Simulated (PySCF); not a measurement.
Ga(H)2(Me)(PH3) (CH₈GaP), SMILES P.[CH3][GaH2] (of its parts, which are bonded in the computed structure), neutral, multiplicity 1.

Coordinates come from a r2SCAN-D4/def2-SVP optimisation. The structure was generated by enumeration; whether it is a known compound was not checked.

Calculation: r2SCAN-D4/def2-SVP (PySCF 2.14.0).

Frequencies are harmonic and unscaled.

| mode | ν (cm⁻¹) | IR (km/mol) | moving atoms (share of kinetic energy) |
|---|---|---|---|
| 1 | 80 | 0.7 | C 40 %, H 37 %, Ga 12 %, P 11 % |
| 2 | 85 | 0.0 | H 95 % |
| 3 | 112 | 0.0 | H 99 % |
| 4 | 184 | 6.5 | P 60 %, Ga 32 % |
| 5 | 203 | 0.0 | H 96 % |
| 6 | 310 | 7.3 | H 82 %, P 14 % |
| 7 | 396 | 23.1 | H 95 % |
| 8 | 527 | 2.6 | H 92 % |
| 9 | 554 | 33.0 | C 63 %, H 19 %, Ga 17 % |
| 10 | 593 | 100.8 | H 93 % |
| 11 | 722 | 224.8 | H 85 %, C 12 % |
| 12 | 754 | 95.7 | H 95 % |
| 13 | 766 | 55.8 | H 80 %, C 18 % |
| 14 | 980 | 63.0 | H 92 % |
| 15 | 1110 | 6.1 | H 98 % |
| 16 | 1112 | 9.3 | H 98 % |
| 17 | 1204 | 4.6 | H 81 %, C 19 % |
| 18 | 1434 | 0.9 | H 95 % |
| 19 | 1435 | 1.7 | H 96 % |
| 20 | 1911 | 265.3 | H 98 % |
| 21 | 1921 | 135.2 | H 99 % |
| 22 | 2434 | 32.9 | H 98 % |
| 23 | 2460 | 20.1 | H 97 % |
| 24 | 2464 | 19.8 | H 97 % |
| 25 | 3027 | 14.1 | H 97 % |
| 26 | 3126 | 8.4 | H 91 %, C 9 % |
| 27 | 3139 | 12.5 | H 91 %, C 9 % |
